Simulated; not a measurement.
Species: Ho20+. Configuration: [Kr] 4d10 4f1.

Method: scalar-relativistic Kohn-Sham, PBEsol, spin-unpolarised, spherical densities, finite nucleus; Fermi nuclear charge, rms radius 5.2022 fm; computed with a radial shooting solver on a logarithmic mesh with Libxc functionals.

Energy parts (eV):
total: -339158.02
kinetic: 367044.80
electron-nucleus: -804913.38
Hartree: 105394.68
exchange-correlation: -6684.12

Orbitals (lengths in bohr, moments of r in powers of bohr; <r^-3> diverges for s and p1/2; r(max) is where P^2 peaks):
| orbital | occ. | eigenvalue (eV) | <r^4> | r(max) | <r^-3> | <1/r> |
|---|---|---|---|---|---|---|
| 1s | 2 | -56003.86 | 9.265e-07 | 0.01312 | - | 76.01 |
| 2s | 2 | -9819.657 | 0.0001450 | 0.07465 | - | 17.68 |
| 2p | 6 | -8762.565 | 0.0001097 | 0.06062 | 13530 | 16.38 |
| 3s | 2 | -2618.933 | 0.005459 | 0.2113 | - | 6.521 |
| 3p | 6 | -2295.740 | 0.005734 | 0.2078 | 2906 | 6.105 |
| 3d | 10 | -1885.460 | 0.004497 | 0.1697 | 386.8 | 5.786 |
| 4s | 2 | -920.9164 | 0.1116 | 0.4753 | - | 2.873 |
| 4p | 6 | -809.4036 | 0.1362 | 0.4930 | 739.6 | 2.671 |
| 4d | 10 | -659.2865 | 0.1691 | 0.5002 | 89.51 | 2.442 |
| 4f | 1 | -493.9325 | 0.1977 | 0.4514 | 18.14 | 2.162 |
| 5s | 0 | -445.7997 | 1.379 | 0.9434 | - | 1.464 |
| 5p | 0 | -403.0213 | 1.742 | 0.9994 | 241.1 | 1.369 |

The highest occupied level is 4f at -493.93 eV. The electron density at the nucleus is 8.458e+05 e/bohr^3 (large components only). For comparison, the ionisation energy in NIST's Atomic Spectra Database is 510 eV (theoretical). In exact Kohn-Sham theory the highest level is minus the ionisation energy, but local and semilocal functionals leave it too shallow, through self-interaction and a potential that decays too fast; potentials with the right tail come closer. Summed over all electrons, <r^2> = 7.150 bohr^2, which gives a Langevin (diamagnetic) susceptibility term of -5.66 x 10^-6 cm^3/mol.

Beside tabulated values, note that spin-unpolarised runs miss the spin-polarisation part of the exchange energy of open shells.

Run time: the run behind this needed 0.15 s on one thread (processor not recorded).
